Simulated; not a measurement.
Reactions of Br$_{2}$HInS, SMILES `[SH][In]([Br])[Br]`.

Gas-phase electronic energies from the program, PBE0-D4/def2-TZVP geometries. CBS: MP2 limit from def2 TZ/QZ plus the TZ coupled-cluster correction, frozen cores. def2 core potentials past Kr. For Br, In outer-core shells are correlated without core-valence functions, which leaves a few kJ/mol of doubt a bond. Scalar relativity is left out up to krypton. One conformer a species, not always the lowest.

(1) Order these by ΔE at CCSD(T)/CBS, lowest first. (An estimate is asked.)
A. `[SH][In]([Br])[Br]` + `C[SiH](F)Br` → `[Br][In]([Br])[Br]` + `C[SiH](F)S`
B. `[SH][In]([Br])[Br]` + `N=C(Cl)CO` → `[Cl][In]([Br])[Br]` + `N=C(S)CO`
C. `[SH][In]([Br])[Br]` + `CC1C=N1` → `[Br][InH][Br]` + `CC1(S)C=N1`
D. `[SH][In]([Br])[Br]` + `C[SiH2][SiH](C)F` → `[CH3][In]([Br])[Br]` + `C[SiH](F)[SiH2]S`
E. `[SH][In]([Br])[Br]` + `FC1NBO1` → `[F][In]([Br])[Br]` + `SC1NBO1`

Largest T1 diagnostic: 0.014, for `SC1NBO1`.

## Answers

(1) B (-0.20 eV), A (+0.02 eV), D (+0.35 eV), E (+0.50 eV), C (+1.33 eV).

Wall-clock times of runs on species here: PBE0-D4/def2-TZVP vibrational analysis (13 runs), 21 s to 3.6 min each. They ran on 2 to 4 threads of various AMD EPYC, Arm Neoverse and Intel Xeon processors (where recorded). Some shared hosts; development build.
